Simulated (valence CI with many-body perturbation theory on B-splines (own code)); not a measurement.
# E1 transitions of Bh⁹⁴⁺

Computed by valence CI with perturbative core correlation (CI+MBPT): three valence electrons over a frozen Dirac-Fock core [Ne], a basis of 11 s, 11 p, 10 d, 8 f, 5 g, 2 h functions for each j, with the one-electron correlation potential Σ1 (screened to all orders), the two-electron term Σ2, the three-electron term Σ3, Breit, model QED; selected single and double excitations, second order for the rest, scaled by the run's own slope (own B-spline code, finite nucleus).

No measured spectrum was set against this ion. As an estimate, large intervals hold to a few tenths of a per cent, small ones and those within an open d or f shell to about a per cent.

Lines 201 to 250 of 571 in falling wavelength, among levels below 9680.6 eV, chosen from the strongest by gf and those to the six lowest levels. Wavelengths and rates use the calculated energies. Electric multipoles are in the length gauge, E1 and E2 with the static RPA response of the core. Weak lines are less certain than strong ones. Lines between different terms over intervals too small for the method are left out, as are lines whose strength nearly cancels.

Levels are named by their leading jj configuration (3d3/2^4 stands for four electrons in 3d with j = 3/2), which in mixed levels can hold well under half, so a name can repeat and another be missing. Letters in brackets count levels of one name in rising energy.

```
λ vac (Å)                          Upper                          Lower   A (s⁻¹)  S (a.u.) with core polarisation  S without
    4.740             (3s 3p3/2^2) J=5/2             (3s^2 3p3/2) J=3/2  2.75e+13                         8.67e-03   8.76e-03
    4.738      (3p3/2^2 3d3/2) J=3/2 [a]     (3s 3p3/2 3d3/2) J=3/2 [b]  2.02e+13                         4.24e-03   4.29e-03
    4.737          (3p3/2 3d5/2^2) J=9/2             (3s 3d5/2^2) J=7/2  3.01e+13                         1.58e-02   1.60e-02
    4.736          (3p3/2 3d3/2^2) J=7/2             (3s 3d3/2^2) J=5/2  1.43e+14                         6.01e-02   6.08e-02
    4.736  (3p3/2 3d3/2 3d5/2) J=7/2 [b]     (3s 3d3/2 3d5/2) J=5/2 [b]  5.50e+13                         2.31e-02   2.33e-02
    4.735     (3p3/2 3d3/2 3d5/2) J=11/2         (3s 3d3/2 3d5/2) J=9/2  1.24e+14                         7.82e-02   7.90e-02
    4.735     (3s 3p1/2 3d3/2) J=3/2 [a]             (3s 3p1/2^2) J=1/2  8.17e+10                         1.71e-05   1.72e-05
    4.735          (3p3/2 3d3/2^2) J=5/2             (3s 3d3/2^2) J=5/2  1.38e+13                         4.32e-03   4.37e-03
    4.735  (3p3/2 3d3/2 3d5/2) J=7/2 [b]     (3s 3d3/2 3d5/2) J=7/2 [c]  3.83e+13                         1.60e-02   1.62e-02
    4.733  (3p1/2 3p3/2 3d5/2) J=3/2 [a]         (3s 3p1/2 3d5/2) J=3/2  2.86e+13                         5.98e-03   6.04e-03
    4.731  (3p1/2 3p3/2 3d3/2) J=5/2 [b]     (3s 3p1/2 3d3/2) J=3/2 [b]  3.72e+13                         1.17e-02   1.18e-02
    4.727     (3s 3p3/2 3d3/2) J=5/2 [a]     (3s 3p1/2 3p3/2) J=3/2 [b]  1.51e+13                         4.72e-03   4.77e-03
    4.726      (3p1/2 3p3/2 3d5/2) J=7/2         (3s 3p1/2 3d5/2) J=7/2  6.75e+12                         2.81e-03   2.84e-03
    4.726      (3p3/2 3d5/2^2) J=5/2 [a]             (3s 3d5/2^2) J=5/2  3.10e+13                         9.70e-03   9.80e-03
    4.724  (3p3/2 3d3/2 3d5/2) J=5/2 [c]     (3s 3d3/2 3d5/2) J=3/2 [b]  2.20e+13                         6.87e-03   6.94e-03
    4.721  (3p1/2 3p3/2 3d5/2) J=5/2 [a]     (3s 3p1/2 3d5/2) J=5/2 [b]  1.77e+13                         5.51e-03   5.56e-03
    4.721      (3p3/2 3d5/2^2) J=7/2 [a]             (3s 3d5/2^2) J=5/2  5.84e+13                         2.43e-02   2.45e-02
    4.717          (3p1/2 3d3/2^2) J=5/2          (3p1/2^2 3d3/2) J=3/2  1.98e+13                         6.15e-03   6.22e-03
    4.717      (3p1/2 3p3/2 3d5/2) J=9/2         (3s 3p1/2 3d5/2) J=7/2  2.09e+13                         1.08e-02   1.09e-02
    4.717          (3p3/2^2 3d3/2) J=5/2     (3s 3p3/2 3d3/2) J=3/2 [b]  9.03e+13                         2.81e-02   2.84e-02
    4.717         (3p3/2 3d5/2^2) J=11/2             (3s 3d5/2^2) J=9/2  7.72e+13                         4.80e-02   4.85e-02
    4.715      (3d3/2^2 3d5/2) J=5/2 [a]  (3p1/2 3d3/2 3d5/2) J=3/2 [b]  7.84e+12                         2.43e-03   2.46e-03
    4.713  (3p3/2 3d3/2 3d5/2) J=7/2 [b]         (3s 3d3/2 3d5/2) J=9/2  1.39e+13                         5.77e-03   5.83e-03
    4.713          (3p3/2^2 3d3/2) J=1/2     (3s 3p3/2 3d3/2) J=3/2 [b]  1.92e+13                         1.98e-03   2.01e-03
    4.713  (3p1/2 3p3/2 3d3/2) J=5/2 [a]         (3s 3p1/2 3d3/2) J=5/2  9.91e+12                         3.07e-03   3.10e-03
    4.711      (3p3/2^2 3d3/2) J=3/2 [b]     (3s 3p3/2 3d3/2) J=1/2 [b]  9.22e+13                         1.90e-02   1.92e-02
    4.711  (3p3/2 3d3/2 3d5/2) J=3/2 [b]     (3s 3d3/2 3d5/2) J=3/2 [b]  2.31e+13                         4.76e-03   4.81e-03
    4.709      (3p3/2 3d5/2^2) J=3/2 [a]             (3s 3d5/2^2) J=1/2  4.17e+13                         8.60e-03   8.69e-03
    4.708          (3p3/2 3d5/2^2) J=1/2             (3s 3d5/2^2) J=3/2  8.12e+13                         8.36e-03   8.45e-03
    4.708  (3p3/2 3d3/2 3d5/2) J=3/2 [c]         (3s 3d3/2 3d5/2) J=1/2  4.70e+13                         9.69e-03   9.80e-03
    4.706      (3p3/2^2 3d5/2) J=5/2 [a]     (3s 3p3/2 3d5/2) J=3/2 [b]  6.67e+13                         2.06e-02   2.08e-02
    4.705  (3p3/2 3d3/2 3d5/2) J=7/2 [a]     (3s 3d3/2 3d5/2) J=5/2 [a]  4.12e+13                         1.69e-02   1.71e-02
    4.704      (3p3/2 3d3/2^2) J=3/2 [b]             (3s 3d3/2^2) J=1/2  1.07e+14                         2.19e-02   2.21e-02
    4.702  (3p3/2 3d3/2 3d5/2) J=7/2 [c]     (3s 3d3/2 3d5/2) J=5/2 [b]  2.94e+13                         1.21e-02   1.22e-02
    4.699  (3p3/2 3d3/2 3d5/2) J=5/2 [c]     (3s 3d3/2 3d5/2) J=5/2 [b]  2.23e+13                         6.87e-03   6.94e-03
    4.696          (3d3/2^2 3d5/2) J=3/2  (3p1/2 3d3/2 3d5/2) J=3/2 [b]  4.13e+13                         8.45e-03   8.55e-03
    4.695          (3p3/2 3d3/2^2) J=5/2  (3p1/2 3p3/2 3d3/2) J=3/2 [b]  8.95e+13                         2.74e-02   2.77e-02
    4.694          (3p1/2 3p3/2^2) J=3/2     (3s 3p1/2 3p3/2) J=3/2 [b]  7.25e+12                         1.48e-03   1.50e-03
    4.692     (3s 3p3/2 3d3/2) J=3/2 [b]             (3s^2 3d3/2) J=3/2  2.94e+13                         5.99e-03   6.05e-03
    4.692          (3p3/2 3d3/2^2) J=1/2  (3p1/2 3p3/2 3d3/2) J=3/2 [b]  4.58e+13                         4.67e-03   4.72e-03
    4.689  (3p3/2 3d3/2 3d5/2) J=5/2 [b]     (3s 3d3/2 3d5/2) J=7/2 [b]  7.41e+12                         2.26e-03   2.29e-03
    4.688  (3p3/2 3d3/2 3d5/2) J=9/2 [b]     (3s 3d3/2 3d5/2) J=7/2 [c]  7.86e+13                         4.00e-02   4.04e-02
    4.688  (3p3/2 3d3/2 3d5/2) J=5/2 [a]     (3s 3d3/2 3d5/2) J=3/2 [a]  3.55e+13                         1.08e-02   1.09e-02
    4.688     (3s 3p3/2 3d3/2) J=5/2 [a]         (3s 3p1/2 3p3/2) J=5/2  1.85e+12                         5.65e-04   5.69e-04
    4.688          (3p3/2^2 3d5/2) J=3/2     (3s 3p3/2 3d5/2) J=5/2 [b]  5.21e+13                         1.06e-02   1.07e-02
    4.687  (3p3/2 3d3/2 3d5/2) J=3/2 [a]  (3p1/2 3p3/2 3d5/2) J=3/2 [b]  1.61e+13                         3.28e-03   3.32e-03
    4.686  (3p1/2 3p3/2 3d5/2) J=5/2 [b]         (3s 3p1/2 3d5/2) J=3/2  1.62e+13                         4.93e-03   4.98e-03
    4.686  (3p3/2 3d3/2 3d5/2) J=5/2 [b]     (3s 3d3/2 3d5/2) J=3/2 [a]  2.83e+13                         8.62e-03   8.71e-03
    4.685  (3p3/2 3d3/2 3d5/2) J=1/2 [a]     (3s 3d3/2 3d5/2) J=3/2 [a]  4.02e+13                         4.08e-03   4.13e-03
    4.684  (3p1/2 3p3/2 3d3/2) J=3/2 [a]         (3s 3p1/2 3d3/2) J=5/2  2.04e+13                         4.15e-03   4.19e-03
```

Timing: the calculation behind this took 82 s (wall time) on one thread of Arm Neoverse V1. The host was shared, so the time is rough.
